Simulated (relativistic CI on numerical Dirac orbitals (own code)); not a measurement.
# Calculated levels, At⁴⁷⁺

These numbers are calculated, not measured: Dirac-Coulomb-Breit CI, separate exchange-only KLI orbitals for each configuration, a model potential for QED, unscaled Slater integrals (own radial code, finite nucleus).

Configuration list (outside the closed core [Ar] 3d10): 4s²4p⁶4d², 4s²4p⁶4d4f, 4s²4p⁵4d³, 4s²4p⁵4d²4f, 4s4p⁶4d³, 4s4p⁶4d²4f, 4s²4p⁶4d5s, 4s²4p⁶4f5s, 4s²4p⁶4d5p, 4s²4p⁶4f², 4s²4p⁵4f³, 4s4p⁶4f³, 4s²4p⁶4f5p, 4s²4p⁵4f²5p, 4s4p⁶4f²5p. Double excitations out of closed p, d and f shells are left out; levels of such configurations are missing from the list, as are those of other unlisted configurations, and high levels can miss mixing partners.

The lowest level is 4s²4p⁶4d² ³F2, with 72 % of that term; Hund's rules for 4s²4p⁶4d² give ³F with J = 2, in agreement.

```
No.  Configuration  Term  J  E (cm⁻¹)    %  Next component (%)  Lifetime (s)
  1      4s²4p⁶4d²    ³F  2         0   72               24 ¹D              
  2      4s²4p⁶4d²    ³P  0     89529   69               30 ¹S      1.39e-01
  3      4s²4p⁶4d²    ³F  3    304982   99    1 4s²4p⁵4d²4f ³F      1.90e-06
  4      4s²4p⁶4d²    ³P  2    344497   50               29 ¹D      3.93e-06
  5      4s²4p⁶4d²    ³P  1    358951   99    1 4s²4p⁵4d²4f ³P      3.57e-06
  6      4s²4p⁶4d²    ¹G  4    359911   71               29 ³F      7.90e-04
  7      4s²4p⁶4d²    ³F  4    642475   71               29 ¹G      1.42e-06
  8      4s²4p⁶4d²    ¹D  2    673391   47               46 ³P      1.34e-06
  9      4s²4p⁶4d²    ¹S  0    773350   70               30 ³P      8.69e-07
 10     4p⁵4d³(2D)   ³D°  2   1610984   27              20 ⁵F°      1.17e-10
 11     4p⁵4d³(4F)   ⁵D°  1   1632439   28              21 ³P°      8.51e-11
 12     4p⁵4d³(4F)   ⁵D°  0   1648080   51              43 ³P°      2.46e-09
 13     4p⁵4d³(2D)   ³F°  3   1661382   25              17 ³G°      2.76e-10
 14     4p⁵4d³(4F)   ⁵F°  3   1873216   37              26 ⁵D°      1.66e-10
 15     4p⁵4d³(4P)   ⁵S°  2   1897701   30              22 ³P°      1.03e-10
 16     4p⁵4d³(4F)   ⁵G°  4   1900990   32              25 ⁵F°      2.58e-10
 17     4p⁵4d³(2G)   ³F°  2   1921140   38              37 ⁵D°      7.94e-11
 18     4p⁵4d³(4F)   ⁵D°  1   1928437   40              35 ³D°      7.30e-11
 19     4p⁵4d³(2F)   ³G°  5   1937778   31              31 ³H°      1.18e-10
 20     4p⁵4d³(4F)   ³G°  3   1941434   44              25 ³F°      1.01e-10
 21     4p⁵4d³(4P)   ³P°  0   1941836   40              36 ⁵D°      1.30e-10
 22     4p⁵4d³(2G)   ³F°  4   1943251   31              18 ³H°      1.51e-10
 23     4p⁵4d³(2G)   ³H°  6   1946914   44              24 ³I°      9.12e-03
 24     4p⁵4d³(4F)   ³G°  4   1977392   33              21 ³F°      3.47e-10
 25     4p⁵4d³(4P)   ³D°  2   1983462   32              24 ¹D°      1.75e-10
 26     4p⁵4d³(2P)   ³S°  1   1984435   33              26 ³P°      5.43e-11
 27     4p⁵4d³(4F)   ³G°  3   1988200   25              20 ³F°      1.22e-10
 28     4p⁵4d³(2G)   ³G°  5   2019696   32              30 ¹H°      3.96e-10
 29     4p⁵4d³(2H)   ³G°  3   2044504   49   22 4s²4p⁶4d4f ³G°      3.45e-12
 30     4p⁵4d³(2D)   ³F°  4   2050083   34              26 ⁵D°      1.42e-09
 31     4p⁵4d³(2D)   ³P°  2   2066297   30              21 ³D°      1.85e-11
 32     4p⁵4d³(2G)   ³F°  2   2091898   31              17 ¹D°      2.42e-12
 33     4p⁵4d³(2D)   ³D°  3   2113759   42              17 ³F°      1.36e-10
 34     4p⁵4d³(4P)   ³D°  1   2149528   31              20 ³P°      1.15e-12
 35     4p⁵4d³(2F)   ³D°  1   2167818   37              18 ¹P°      1.59e-12
 36     4p⁵4d³(4F)   ⁵F°  4   2190258   25              24 ³G°      4.03e-10
 37     4p⁵4d³(2D)   ³D°  2   2209656   29              20 ³F°      1.79e-10
 38     4p⁵4d³(4F)   ⁵G°  5   2213312   39              24 ⁵F°      1.11e-10
 39     4s²4p⁶4d4f   ³H°  4   2229333   73              19 ¹G°      2.86e-10
 40     4p⁵4d³(4F)   ⁵G°  6   2235142   51              25 ³I°      2.15e-06
 41     4p⁵4d³(4P)   ⁵D°  3   2243497   21              13 ³G°      3.10e-11
 42     4p⁵4d³(2G)   ³G°  4   2246347   32   20 4s²4p⁶4d4f ³G°      4.83e-11
 43     4p⁵4d³(2P)   ³D°  2   2247223   32              14 ³F°      3.42e-11
 44     4p⁵4d³(2D)   ³P°  1   2260771   62              17 ⁵D°      6.66e-11
 45     4p⁵4d³(4F)   ³G°  5   2263585   37              32 ³H°      9.87e-11
 46     4p⁵4d³(2H)   ³I°  7   2267316  100                          5.43e-06
 47     4p⁵4d³(2D)   ³F°  4   2268036   42              20 ³G°      1.15e-10
 48     4p⁵4d³(2D)   ³D°  3   2271000   50              12 ¹F°      1.03e-10
 49     4p⁵4d³(2F)   ³G°  5   2286807   48              14 ¹H°      5.45e-11
 50     4p⁵4d³(2F)   ³F°  3   2304195   35              28 ³D°      1.01e-10
 51     4p⁵4d³(2F)   ¹G°  4   2315510   37              23 ³F°      2.54e-10
 52     4p⁵4d³(4P)   ³D°  1   2322981   57              15 ¹P°      7.66e-11
 53     4p⁵4d³(2H)   ³H°  6   2323090   68              25 ¹I°      4.15e-06
 54     4p⁵4d³(2D)   ³P°  0   2330576   79              17 ⁵D°      1.56e-10
 55     4p⁵4d³(2G)   ³F°  2   2339093   34              15 ¹D°      1.42e-12
 56     4p⁵4d³(4P)   ⁵P°  3   2347246   22              19 ³F°      5.24e-11
 57     4s²4p⁶4d4f   ³F°  2   2353445   27    22 4s²4p⁵4d³ ¹D°      1.28e-12
 58     4s²4p⁶4d4f   ³P°  2   2367803   21    21 4s²4p⁵4d³ ¹D°      5.83e-12
 59     4p⁵4d³(2D)   ³F°  4   2377870   49              30 ³G°      4.17e-11
 60     4p⁵4d³(2F)   ³G°  5   2386406   39              18 ¹H°      3.56e-09
 61     4s²4p⁶4d4f   ¹G°  4   2402855   29              20 ³H°      3.10e-12
 62     4s²4p⁶4d4f   ³F°  3   2411676   26    24 4s²4p⁵4d³ ³F°      2.90e-12
 63     4p⁵4d³(2F)   ³D°  2   2419001   34   18 4s²4p⁶4d4f ³D°      2.81e-12
 64     4p⁵4d³(2D)   ³P°  1   2420771   42              29 ³D°      3.37e-11
 65     4p⁵4d³(2D)   ³F°  3   2444915   28              26 ¹F°      6.73e-12
 66     4p⁵4d³(2D)   ³P°  1   2446068   33              25 ³D°      2.54e-12
 67     4s²4p⁶4d4f   ³H°  5   2447966   63    19 4s²4p⁵4d³ ¹H°      3.18e-12
 68     4p⁵4d³(2D)   ³P°  0   2459732   58   28 4s²4p⁶4d4f ³P°      2.54e-12
 69     4p⁵4d³(2D)   ³D°  2   2463864   40              23 ¹D°      2.09e-11
 70     4s²4p⁶4d4f   ³G°  3   2479850   20              19 ³F°      5.48e-13
```

Energies count from the lowest computed level; ° marks odd parity; lifetimes are radiative, by E1, M1, E2, M2, E3 decay to levels of this space only. Percentages are summed over parent terms; the parents shown are those of the largest component, closed shells are left out there.

The mean weight of the leading LS term, summed over parents, in these 70 levels is 43 %, and that of the leading jj configuration (from the same eigenvectors) 87 %, so jj coupling describes them better and the LS labels are nominal.

At this charge energies of transitions that change n are usually good to better than 1 %, and those within a shell (Δn = 0) to a few per cent.

LS names give the leading component of a level, which can be under half, so a name can repeat, a term be missing and a line seem to break the LS rules.

The run behind this took 1.5 s of wall time on one thread of Arm Neoverse V1. The host was shared, so the time is rough.
